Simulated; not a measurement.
```xyz
9

C     0.767   -0.416    1.116
N     0.136   -0.783   -0.100
Si   -0.710    0.330   -1.104
F    -1.232   -0.443   -2.394
H     1.504   -1.163    1.425
H     1.237    0.579    1.112
H     0.000   -0.384    1.908
H     0.196    1.413   -1.568
H    -1.899    0.868   -0.394
```

Total charge 0; spin multiplicity 2.

(1) List the PBE/def2-TZVPP orbital energies in eV. (Best estimate.)

## Answers

(1) Computed: α occupied: -1780.55, -659.73, -381.07, -270.08, -138.19, -94.96, -94.91, -94.89, -29.47, -22.06, -16.49, -13.40, -11.47, -11.37, -10.93, -10.53, -10.39, -9.42, -8.42, -6.53, -6.34. α empty: -0.51, 0.19, 1.04, 1.49, 1.84, 2.25, 2.59, 2.70. β occupied: -1780.55, -659.73, -380.65, -270.09, -138.19, -94.97, -94.91, -94.89, -29.48, -21.35, -16.14, -13.28, -11.37, -10.89, -10.83, -10.47, -10.32, -9.28, -8.26, -5.96. β empty: -4.62, -0.48, 0.29, 1.17, 1.58, 2.01, 2.31, 2.74. ⟨S²⟩ = 0.753.
